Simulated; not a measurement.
Task: Excited configurations of Lr+: one electron is placed in a higher orbital outside [Rn] 5f14 7s1. The ground configuration is [Rn] 5f14 7s2. Calculated with a radial shooting solver on a logarithmic mesh with Libxc functionals: Dirac Kohn-Sham, BLYP, spin-unpolarised, spherical densities, finite nucleus; open shells fill j = l - 1/2 first; Fermi nuclear charge, rms radius 5.95 fm (estimated from 0.836 A^(1/3) + 0.57 fm). Excitation = E - E(ground); binding = E(ion) - E, where the ion is the core of charge +2; n* = 2/sqrt(2 binding) in atomic units, and the quantum defect is n - n*.

| outer orbital | excitation (eV) | binding (eV) | n* | quantum defect | eigenvalue (eV) | <r> (bohr) |
|---|---|---|---|---|---|---|
| 6f5/2 | 11.290 | 3.536 | 3.923 | 2.077 | -2.338 | 8.213 |
| 7p1/2 | 4.343 | 10.483 | 2.279 | 4.721 | -7.692 | 3.872 |
| 7d3/2 | 9.968 | 4.858 | 3.347 | 3.653 | -3.485 | 7.122 |
| 7f5/2 | 12.331 | 2.495 | 4.670 | 2.330 | -1.811 | 13.88 |

Estimate the row for 6d3/2.

Result: excitation (eV) 3.010; binding (eV) 11.816; n* 2.146; quantum defect 3.854; eigenvalue (eV) -7.720; <r> (bohr) 2.656. The Delta-SCF ionisation energy is 14.826 eV (NIST Atomic Spectra Database: 14.54 eV, theoretical). Self-interaction in the functional shifts the binding energies and quantum defects, so they are the method's values and not measured ones. Spin polarisation and multiplet splitting are left out, so open shells lie too high by an amount that depends on their filling.

Beside tabulated values, note that spin-unpolarised runs miss the spin-polarisation part of the exchange energy of open shells.

Cost: 7 timed runs behind this needed 0.17 to 0.56 s of wall time each (median 0.2 s), on one thread (processor not recorded).
